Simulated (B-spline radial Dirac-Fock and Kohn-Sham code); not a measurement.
# Characteristic X-ray lines: Rn¹⁰⁺

System: Rn¹⁰⁺, [Xe] 4f14 5d8.

Input file task.json (cfg lists n, l and occupation; rrms is the nuclear radius in fm):

```json
{"items": [{
  "Z": 86,
  "q": 10,
  "cfg": [[1, 0, 2], [2, 0, 2], [2, 1, 6], [3, 0, 2], [3, 1, 6], [3, 2, 10], [4, 0, 2], [4, 1, 6], [4, 2, 10], [4, 3, 14], [5, 0, 2], [5, 1, 6], [5, 2, 8]],
  "A": 222,
  "rrms": 5.6915,
  "do": ["binding"]
}]}
```

Launch: `python xray_run.py task.json out`

Level of theory: Dirac-Fock ΔSCF + Breit + QED; an atomic code on a B-spline grid. A line energy is the difference of two single-hole energies; the list is a selection of electric-dipole transitions between resolved j subshells. No correlation.

| line | energy (eV) | wavelength (Å) |
| --- | --- | --- |
| K-N3 | 97599.3 | 0.12703 |
| K-N2 | 97441.7 | 0.12724 |
| K-M3 | 94857.9 | 0.13071 |
| K-M2 | 94236.9 | 0.13157 |
| K-L3 | 83781.7 | 0.14798 |
| K-L2 | 81062.7 | 0.15295 |
| L1-O3 | 17939.1 | 0.69114 |
| L1-N3 | 17261.2 | 0.71828 |
| L1-N2 | 17103.7 | 0.72490 |
| L2-N1 | 16235.4 | 0.76367 |
| L1-M3 | 14519.9 | 0.85389 |
| L3-O1 | 14406.0 | 0.86064 |
| L1-M2 | 13898.8 | 0.89205 |
| L3-N1 | 13516.4 | 0.91729 |
| L2-M1 | 12849.0 | 0.96493 |
| L3-M1 | 10129.9 | 1.2239 |

Values without a named source are computed, but for edge energies of neutral atoms, which are taken from tables.
